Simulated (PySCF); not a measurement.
## Computed structure and properties of [Th(CN)]3+

System: [Th(CN)]3+ (singlet); start: template (C∞v). Method: PySCF 2.14.0, RKS PBE, Th Stuttgart RSC 1997 with ECP60, C def2-SVP, N def2-SVP; non-relativistic Hamiltonian with scalar-relativistic core potentials where named; density fitting; no spin-orbit coupling.

Input of the relaxation:

```python
mol = gto.M(atom='''
Th     0.00000     0.00000    -0.31106
C      0.00000     0.00000     2.14564
N      0.00000     0.00000     3.31564''',
    basis={'Th': 'Stuttgart RSC 1997', 'C': 'def2-SVP', 'N': 'def2-SVP'},
    ecp={'Th': 'Stuttgart RSC 1997'},
    charge=3, spin=0)
mf = dft.RKS(mol, xc='PBE')
mf.grids.atom_grid = (50, 194)  # f atoms: unpruned, at least (60, 302)
mf = mf.density_fit()  # fitting sets: Th AutoAux, C def2-universal-JKFIT, N def2-universal-JKFIT
mf.conv_tol = 1e-08; mf.max_cycle = 55
mf.kernel(dm0)  # dm0: converged density of the start geometry
# quasi-Newton relaxation in Cartesian coordinates to a largest gradient under 0.00045 Eh/bohr, steps kept in the point group
```

Run from Python with OMP_NUM_THREADS=2; the lines above give its settings. Where DIIS fails, smearing, a level shift and second-order steps follow.
It took 32 s on 2 threads of Arm Neoverse V1, on a shared host, from the converged density of the start.

Course of the relaxation:

```json
{"step": "0", "energy above end (eV)": "0.5335", "largest force component within the symmetry (eV/Å)": "6.638"}
{"step": "1", "energy above end (eV)": "0.1962", "largest force component within the symmetry (eV/Å)": "2.642"}
{"step": "2", "energy above end (eV)": "0.0219", "largest force component within the symmetry (eV/Å)": "1.854"}
{"step": "3", "energy above end (eV)": "0.0001", "largest force component within the symmetry (eV/Å)": "0.127"}
{"step": "4", "energy above end (eV)": "0.0000", "largest force component within the symmetry (eV/Å)": "0.036"}
{"step": "5", "energy above end (eV)": "0.0000", "largest force component within the symmetry (eV/Å)": "0.001"}
```

Relaxed geometry (C∞v):

```xyz
3

Th    0.0000    0.0000   -0.1478
C     0.0000    0.0000    2.0423
N     0.0000    0.0000    3.2557
```

```
    contact      Å
Th1–C2 (CN)  2.190
```

On the finer grid (75, 302):

- HOMO: -24.47 eV
- LUMO: -23.42 eV
- Dipole about the centre of mass: 1.70 D
- Set of Mulliken populations of Th1 outside the core potential: s 4.09, p 12.00, d 10.68, f 0.51
- D3(BJ) dispersion energy (not in the energies): -0.079 eV

| atom | Mulliken (e) | Löwdin (e) | spin (e) |
| --- | --- | --- | --- |
| Th1 | 2.71 | 2.35 | 0.00 |
| C2 | -0.15 | 0.12 | 0.00 |
| N3 | 0.44 | 0.53 | 0.00 |

On the grid (50, 194), as all that follows. Harmonic modes: a minimum; lowest 134 cm⁻¹ (negative: unstable), highest 1971 cm⁻¹, zero-point energy 0.167 eV.

Taking off one CN (charge -1, singlet; the rest: singlet) in vacuum, both parts rigid, costs 30.36 eV; the small basis without counterpoise inflates it. Most of it is the attraction of opposite charges; other ways to part are cheaper, and one spin state was tried for the rest.

Rigid scan of CN along the line from its metal:

```csv
distance to C2 (Å),energy (eV)
1.89,1.298
1.99,0.500
2.09,0.108
2.19,0.000
2.29,0.082
2.39,0.284
2.59,0.863
```

One start shape was tried, so this needn't be the lowest isomer.
